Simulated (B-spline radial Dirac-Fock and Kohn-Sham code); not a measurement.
The L2-M23M23 Auger spectrum of Bh²⁺

System: the Bh²⁺ ion, 1s2 2s2 2p6 3s2 3p6 3d10 4s2 4p6 4d10 4f14 5s2 5p6 5d10 5f14 6s2 6p6 6d4 7s1 (predicted ground configuration).

The computed values come from a radial B-spline solver: ΔSCF Dirac-Fock with Breit, self-energy and vacuum polarisation, finite nucleus, configuration average. The two-hole levels come from diagonalising the Coulomb interaction among the jj configurations; intensities are independent-particle Coulomb rates. Kinetic energies are from the vacuum level. No correlation. Open outer shells are spectators and are not coupled to the holes.

| kinetic energy (eV) | J | leading jj holes (weight) | leading LS term (weight) | intensity (%) |
| --- | --- | --- | --- | --- |
| 15518.4 | 0 | M2M2 (1.00) | ³P0 (0.66) | 32.9 |
| 17537.0 | 2 | M2M3 (1.00) | ¹D2 (0.67) | 45.3 |
| 17551.1 | 1 | M2M3 (1.00) | ³P1 (1.00) | 21.0 |
| 19521.1 | 0 | M3M3 (1.00) | ¹S0 (0.66) | 0.4 |
| 19550.7 | 2 | M3M3 (1.00) | ³P2 (0.67) | 0.4 |

The strongest line, by its leading LS label ¹D2, lies at 17537.0 eV. The mean weight of the leading component is 1.00 in jj and 0.73 in LS coupling, so jj labels describe these levels better.

Run: 84 s of CPU time on 1 thread of Intel(R) Xeon(R) Platinum 8375C CPU @ 2.90GHz (shared host), peak memory 0.70 GiB.
